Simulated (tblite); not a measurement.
C3H12SSi2 (charge +1 and doublet state).
Bonds: C1–C2, C2–Si3, Si3–S4, S4–Si5, Si5–C6. Hydrogens: H7, H8, H9 on C1; H10, H11 on C2; H12, H13 on Si3; H14, H15 on Si5; H16, H17, H18 on C6.

The geometry is computed with GFN2-xTB (gas phase). This method treats the open shell by occupation alone, without spin polarisation.

Question: Give the optimised bond lengths and angles.

Answer: 
```
                  bond  length (Å)
                 C1–C2       1.510
                C2–Si3       1.947
                Si3–S4       2.161
                S4–Si5       2.275
                Si5–C6       1.878
   C1–H7, C1–H8, C1–H9       1.089
        C2–H10, C2–H11       1.090
      Si3–H12, Si3–H13       1.454
      Si5–H14, Si5–H15       1.460
C6–H16, C6–H17, C6–H18       1.089
```

Bonds in one row agree within 0.01 Å and their mean is given. A selection of angles:
```
      angle  degrees
   C2–C1–H7    112.1
   C2–C1–H8    108.5
   H7–C1–H8    107.2
   H7–C1–H9    109.5
  C1–C2–Si3    113.9
  C1–C2–H10    110.5
 Si3–C2–H10    104.5
 Si3–C2–H11    108.1
 H10–C2–H11    108.4
  C2–Si3–S4    103.9
 C2–Si3–H12    109.2
 C2–Si3–H13    110.8
 S4–Si3–H12    103.0
 S4–Si3–H13    108.6
H12–Si3–H13    120.0
 Si3–S4–Si5    113.6
  S4–Si5–C6    102.1
 S4–Si5–H14     99.5
 S4–Si5–H15    100.7
 C6–Si5–H14    117.8
 C6–Si5–H15    119.6
H14–Si5–H15    112.4
 Si5–C6–H16    111.2
 H16–C6–H17    107.6
```

Torsions: C1–C2–Si3–S4 74° (synclinal); C2–Si3–S4–Si5 -97° (anticlinal); Si3–S4–Si5–C6 177° (antiperiplanar). The mirror-image conformer, all signs reversed, is as good.

The 2 S–Si bonds span 2.161 Å (Si3–S4, drawn single) to 2.275 Å (S4–Si5, drawn single), a spread of 0.114 Å. The C–Si distances run from 1.878 Å (Si5–C6, drawn single) to 1.947 Å (C2–Si3, drawn single), a spread of 0.069 Å. S4 (sulfur bonded to 2 Si) is bent (angle 113.6°). Si3 (silicon bonded to C, S and 2 H) is distorted tetrahedral (angles from 103.0° to 120.0°). Si5 (silicon bonded to C, S and 2 H) is distorted tetrahedral (angles from 99.5° to 119.6°).

Point group: C1 (no symmetry element, even within 0.4 Å). Its lowest GFN2-xTB frequency is 12i cm⁻¹, too small to tell a flat minimum from a shallow saddle. 3 starts were optimised and ended at 0.00, 0.08 and 1.92 kcal/mol (GFN2-xTB); the lowest of these is shown.

Wall-clock times with 18 atoms in the input: GFN2-xTB harmonic vibrations run, 0.86 s; GFN2-xTB geometry optimisation, 2 s. They ran on one thread of Arm Neoverse V1. This isn't a like-for-like benchmark. The hosts were shared with other jobs, which can slow a run.
